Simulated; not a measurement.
The numbers below are computed, except where a source is named.
Ionisation of neutral neptunium, [Rn] 5f4 6d1 7s2, to Np+, [Rn] 5f4 6d1 7s1, under several functionals. Scalar-relativistic Kohn-Sham, spin-polarised, spherical densities, finite nucleus; open shells are filled with parallel spins first (spin-orbit coupling, left out, can overturn this in heavy ions); a radial shooting solver on a logarithmic mesh with Libxc functionals.

| functional | E(Np) (hartree) | Exc (hartree) | IE (eV) | -e(HOMO) (eV) | <r> HOMO (bohr) | IE error (eV) |
|---|---|---|---|---|---|---|
| BP86 | -28751.2172 | -483.8291 | 6.298 | 2.771 | 3.138 | +0.032 |
| B86b exchange with PBE correlation | -28750.1636 | -482.7864 | 6.120 | 2.666 | 3.142 | -0.145 |
| TASK exchange with Perdew-Wang LDA correlation | -28749.4390 | -477.6828 | 5.071 | 2.628 | 3.010 | -1.195 |
| Wu-Cohen GGA | -28746.7074 | -479.3407 | 6.015 | 2.685 | 3.129 | -0.250 |
| PBEsol | -28741.4419 | -474.1272 | 6.095 | 2.684 | 3.131 | -0.171 |
| LDA (Slater exchange, Perdew-Wang correlation) | -28734.1906 | -466.9464 | 6.426 | 2.776 | 3.131 | +0.160 |

NIST Atomic Spectra Database: 6.266 eV (measured). Closest: BP86. The Delta-SCF values span 1.35 eV, the total energies 17.03 hartree. The highest occupied level is 6d. Open shells are spherical and high-spin; term and fine-structure splittings are not resolved. Spin-orbit splitting is averaged out at the scalar-relativistic level.

Cost: 12 timed runs behind this took 0.34 to 0.39 s of wall time each (median 0.36 s), on one thread of Arm Neoverse V2. The hosts were shared, so the times are rough.
